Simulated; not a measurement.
Ts, configuration [Rn] 5f14 6d10 7s2 7p4 7d1 (a chosen configuration; the ground configuration is not known). Calculated with a radial shooting solver on a logarithmic mesh with Libxc functionals: scalar-relativistic Kohn-Sham, r2SCAN, spin-unpolarised, spherical densities, finite nucleus; meta-GGA in the generalised Kohn-Sham scheme; Fermi nuclear charge, rms radius 6.13 fm (estimated from 0.836 A^(1/3) + 0.57 fm).

Unscreened Slater integrals over Kohn-Sham orbitals (hartree).

F0(7d,7d): 0.10531
F2(7d,7d): 0.050358
F4(7d,7d): 0.031724
F0(7d,7p): 0.14222
F2(7d,7p): 0.036081
G1(7d,7p): 0.024722
G3(7d,7p): 0.015248
F0(7d,7s): 0.14471
G2(7d,7s): 0.0043083
F0(7d,6d): 0.14594
F2(7d,6d): 0.013667
F4(7d,6d): 0.0042255
G0(7d,6d): 0.0017008
G2(7d,6d): 0.0022088
G4(7d,6d): 0.0018506
F0(7p,7p): 0.33422
F2(7p,7p): 0.18223
F0(7p,7s): 0.38398
G1(7p,7s): 0.18651
F0(7p,6d): 0.40736
F2(7p,6d): 0.14157
G1(7p,6d): 0.055974
G3(7p,6d): 0.047038
F0(7s,7s): 0.48326
F0(7s,6d): 0.54540
G2(7s,6d): 0.17747
F0(6d,6d): 0.66920
F2(6d,6d): 0.36076
F4(6d,6d): 0.24524

Derived for the open shells (J is the average intra-shell exchange parameter used in DFT+U). 7p: J = F2/5 = 0.03645 hartree. 7d: Racah B = F2/49 - 5 F4/441 = 0.0006680 hartree, C = 35 F4/441 = 0.002518 hartree, C/B = 3.77, F4/F2 = 0.630, J = (F2 + F4)/14 = 0.005863 hartree.

Cost: the run behind this needed 0.24 s (wall time) on one thread (processor not recorded).
